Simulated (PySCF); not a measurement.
Isomers of C3H4S3. All species are isolated molecules in the gas phase. One relaxed conformer stands for each flexible species; it need not be the lowest. Strings in code marks are SMILES.

Level of theory: PBE-D3(BJ)/def2-TZVP (PySCF 2.14.0). All candidates: neutral, multiplicity 1. Excitations are Tamm–Dancoff values on a coarser integration grid. The basis has no diffuse functions, so Rydberg states are missing or too high.

```
Item                    Value
-------------------  --------
HOMO–LUMO gap         3.07 eV
T1 excitation (TDA)   2.85 eV
HOMO                 -4.81 eV
```

Task: Identify which member has these values.
(A) `C1=CSSCS1`
(B) `S=CCC(=S)S`
(C) `SC1=CS[C@@H]1S` (H–S–C–C torsion -7°, S–C–S–H torsion -61°)
(D) `SSC1=C[C@@H]1S`

Result: C, `SC1=CS[C@@H]1S` (H–S–C–C torsion -7°, S–C–S–H torsion -61°). The others give `SSC1=C[C@@H]1S`: 3.16 eV, 3.12 eV, -5.54 eV; `S=CCC(=S)S`: 1.87 eV, 1.67 eV, -5.47 eV; `C1=CSSCS1`: 2.94 eV, 2.66 eV, -5.05 eV
